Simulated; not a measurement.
Q: These are the eigenvalues of the occupied orbitals of an atom or ion with whole-number occupations (hartree). Method: scalar-relativistic Kohn-Sham, r2SCAN, spin-polarised, spherical densities, finite nucleus; meta-GGA in the generalised Kohn-Sham scheme; Fermi nuclear charge, rms radius of each element as measured or else 0.836 A^(1/3) + 0.57 fm; computed with a radial shooting solver on a logarithmic mesh with Libxc functionals.

| orbital | eigenvalue |
|---|---|
| 1s up | -4985.218 |
| 1s down | -4985.218 |
| 2s down | -957.5318 |
| 2s up | -957.5317 |
| 2p up | -776.8255 |
| 2p down | -776.8250 |
| 3s up | -247.8103 |
| 3s down | -247.7744 |
| 3p up | -198.2309 |
| 3p down | -198.1929 |
| 3d up | -159.1797 |
| 3d down | -159.1506 |
| 4s up | -66.33800 |
| 4s down | -66.32159 |
| 4p up | -50.13394 |
| 4p down | -50.12401 |
| 4d up | -35.18817 |
| 4d down | -35.17528 |
| 4f up | -19.91309 |
| 4f down | -19.88394 |
| 5s up | -15.81999 |
| 5s down | -15.72195 |
| 5p up | -10.70486 |
| 5p down | -10.56937 |
| 5d up | -5.63988 |
| 5d down | -5.47841 |
| 6s up | -2.94534 |
| 6s down | -2.82247 |
| 6p up | -1.69272 |
| 6p down | -1.61467 |
| 5f up | -1.00704 |
| 5f down | -0.85509 |
| 7p up | -0.45755 |

Which element is it, and in what charge state? The configuration may be excited. Open shells, if any, are filled with parallel spins first.

A: Z = 98, californium, charge +2: Cf2+ in [Rn] 5f9 7p1. The list shows which subshells hold electrons but not how many an open one holds; the 1s level, -4985.2 hartree, gives Z - s = 99.9 by -(Z - s)^2/2, which with screening and relativity narrows Z to a few neighbours, and the depths of the outer levels then fix element, charge and occupations together.

Run time: the run behind this took 0.66 s of wall time on one thread (processor not recorded).
